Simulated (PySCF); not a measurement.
Identify the compound

An unknown has the formula C3H9N3Si2. Its calculated NMR data are:

¹H NMR (600 MHz, computed): δ 7.19 (m, 1H), 4.98 (s, 1H), 4.56 (s, 3H), 4.53 (m, 1H), 4.39 (m, 1H), 1.31 (br s, 2H).

¹³C{¹H} NMR (computed): δ 146.7 (CH), 123.9 (C), 95.1 (CH2).

Level of theory: geometry from GFN2-xTB, σ from GIAO-PBE0/pcSseg-1, in PySCF (no solvent, fast rotation and ring inversion assumed for equivalent nuclei, a single conformation, no relativistic terms).

Shifts are taken against calculated references (same method and geometry level): ¹H and ¹³C vs TMS.

Q: Which candidate is it?
A. N#C[Si@H]1NCCN[SiH2]1
B. C=N[Si@@](C)(N)[SiH2]C#N
C. N#C[Si](N)(N)[SiH]1CC1
D. C=CN([SiH3])[Si@H](N)C#N
E. [SiH3]C[SiH2]c1ncn[nH]1

A: D. 

- Rings plus π bonds: 3 (no ring in the answer).
- 3 carbon signals for 3 carbons: no two carbons are equivalent.
- Carbon types of the structure: 1 × C, 1 × CH, 1 × CH2, leaving 6 H on heteroatoms.
- δC 146.7: alkene carbon bearing nitrogen; an sp2 carbon further deshielded by the attached heteroatom.
- δC 123.9: nitrile carbon; this is the usual window of a C≡N carbon, which has no attached hydrogen.
- δC 95.1: β carbon of an enol-ether or enamine type C=C; the O or N lone pair pushes π density onto this β carbon and shields it.
- δH 7.19: hydrogen on an alkene carbon bearing nitrogen; a vinylic proton, deshielded by the sp2 carbon and the C=C anisotropy.
- δH 1.31: hydrogen on a nitrogen bonded to Si; exchangeable, gas-phase position.

The others: N#C[Si@H]1NCCN[SiH2]1 would give 7 signals for carbon-bound and other non-exchanging H, not 5; C=N[Si@@](C)(N)[SiH2]C#N has carbons computed at 173.7, 125.1, 1.0, with a different DEPT pattern; N#C[Si](N)(N)[SiH]1CC1 would give 2 carbon signals, not 3; [SiH3]C[SiH2]c1ncn[nH]1 would give 4 signals for carbon-bound and other non-exchanging H, not 5.

OH/NH shifts are gas-phase values; hydrogen bonding in solution moves them, usually downfield. Shifts are as computed. Against solution values, carbons near 30 ppm lie about +3 ppm off and those near 130 ppm about +5 ppm. Of 1211 compounds with measured shifts, 218 miss one by over three times the rms of a fit or turn the order of signals round; such compounds aren't used in these exercises. Multiplicities follow the n + 1 count of equivalent neighbours, as no J values were calculated; m marks all less simple cases, F and P coupling included.

Time and hardware: 5 timed runs behind this (PBE0/pcSseg-1 NMR shielding; inputs of 17 atoms) took 50 s to 1.8 min of wall time each (median 83 s), on one thread of various Arm Neoverse and Intel Xeon processors. The hosts were shared, so the times are rough.
